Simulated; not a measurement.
Task: These are the eigenvalues of the occupied orbitals of an atom or ion with whole-number occupations (eV). Method: Dirac Kohn-Sham, SOGGA, spin-unpolarised, spherical densities, point nucleus; computed with a radial shooting solver on a logarithmic mesh with Libxc functionals.

1s1/2: -138928.2
2s1/2: -26694.76
2p1/2: -25786.62
2p3/2: -20231.72
3s1/2: -6890.434
3p1/2: -6480.270
3p3/2: -5175.618
3d3/2: -4550.687
3d5/2: -4298.480
4s1/2: -1826.728
4p1/2: -1638.578
4p3/2: -1285.941
4d3/2: -994.3868
4d5/2: -931.5499
4f5/2: -547.2419
4f7/2: -529.9018
5s1/2: -417.2613
5p1/2: -340.4012
5p3/2: -249.7584
5d3/2: -138.7199
5d5/2: -125.3110
6s1/2: -57.8152
6p1/2: -35.2274
6p3/2: -21.4456
5f5/2: -5.3412
7s1/2: -3.9549
5f7/2: -3.5609

Which element is it, and in what charge state? The configuration may be excited. Open shells, if any, are shared by 2j + 1.

Result: Z = 99, einsteinium, charge 0: Es in [Rn] 5f11 7s2. The list shows which subshells hold electrons but not how many an open one holds; the 1s level, -5105.5 hartree, gives Z - s = 101.0 by -(Z - s)^2/2, which with screening and relativity narrows Z to a few neighbours, and the depths of the outer levels then fix element, charge and occupations together.

Run time: the calculation behind this took 0.22 s (wall time) on one thread (processor not recorded).
